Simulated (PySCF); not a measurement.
SMILES CCc1ccc(C#N)s1 (C7H7NS) (GFN2-xTB optimised geometry):

```
16

C     -2.154    -2.707    -1.436
C     -1.548    -2.531    -0.041
C     -0.628    -1.361     0.000
C      0.737    -1.361     0.000
C      1.298    -0.073     0.000
C      0.346     0.914    -0.004
C      0.552     2.294    -0.006
N      0.728     3.429    -0.009
S     -1.261     0.248    -0.005
H     -2.726    -1.824    -1.714
H     -1.369    -2.857    -2.174
H     -2.816    -3.569    -1.452
H     -0.990    -3.429     0.233
H     -2.354    -2.393     0.684
H      1.325    -2.262     0.004
H      2.354     0.132     0.002
```

Method: CAM-B3LYP/def2-TZVP (PySCF 2.14.0).

Task: What are the frontier orbital energies and the dipole moment?

Result: HOMO-2 -10.94 eV, HOMO-1 -9.15 eV, HOMO -8.29 eV, LUMO -0.60 eV, LUMO+1 0.95 eV; dipole moment 5.67 D.

On the same geometry PBE/def2-TZVP in PySCF 2.14.0 gives HOMO-2 -8.17 eV, HOMO-1 -6.84 eV, HOMO -6.11 eV, LUMO -2.43 eV, LUMO+1 -1.21 eV; dipole moment 5.59 D.

Meta-Löwdin charges at CAM-B3LYP/def2-TZVP: C1 -0.33, C2 -0.19, C3 -0.08, C4 -0.17, C5 -0.10, C6 -0.17, C7 0.11, N8 -0.23, S9 0.30, H10 0.11, H11 0.11, H12 0.12, H13 0.12, H14 0.12, H15 0.13, H16 0.14.
